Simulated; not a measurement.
Rb, configuration [Kr] 5s1. Calculated with a radial shooting solver on a logarithmic mesh with Libxc functionals: scalar-relativistic Kohn-Sham, exchange-only B88, spin-polarised, spherical densities, finite nucleus; open shells are filled with parallel spins first (spin-orbit coupling, left out, can overturn this in heavy ions); Fermi nuclear charge, rms radius 4.2036 fm.

Local quantities along the radius. ELF = 1/(1 + alpha^2) is the electron localisation function; alpha = (tau - tau_W)/tau_unif compares the Pauli kinetic energy density with that of the uniform gas (summed over spins). tau is taken from the large components.

| r (bohr) | ELF | alpha |
|---|---|---|
| 0.003894 | 0.999 | 0.02304 |
| 0.005235 | 0.999 | 0.02607 |
| 0.007095 | 0.999 | 0.03133 |
| 0.009539 | 0.998 | 0.04022 |
| 0.01293 | 0.997 | 0.05712 |
| 0.01738 | 0.992 | 0.09050 |
| 0.02356 | 0.972 | 0.1689 |
| 0.03192 | 0.879 | 0.3713 |
| 0.04292 | 0.577 | 0.8565 |
| 0.05817 | 0.309 | 1.494 |
| 0.07821 | 0.405 | 1.213 |
| 0.106 | 0.700 | 0.6550 |
| 0.1436 | 0.776 | 0.5374 |
| 0.1931 | 0.509 | 0.9830 |
| 0.2617 | 0.262 | 1.676 |
| 0.3519 | 0.583 | 0.8463 |
| 0.4769 | 0.779 | 0.5333 |
| 0.6464 | 0.629 | 0.7672 |
| 0.869 | 0.223 | 1.867 |
| 1.178 | 0.444 | 1.119 |
| 1.583 | 0.825 | 0.4609 |
| 2.146 | 0.730 | 0.6077 |
| 2.885 | 0.245 | 1.755 |
| 3.91 | 0.200 | 1.997 |
| 5.3 | 0.935 | 0.2626 |
| 7.125 | 0.999 | 0.02635 |
| 9.656 | 1.000 | 0.002269 |
| 12.98 | 1.000 | 0.0001464 |

On this mesh the ELF has minima near r = 0.058, 0.26, 1.0, 3.4 bohr, which separate the shells, and maxima near 0.14 (0.78), 0.48 (0.78), 1.6 (0.82).

Timing: the calculation behind this took 0.29 s of wall time on one thread (processor not recorded).
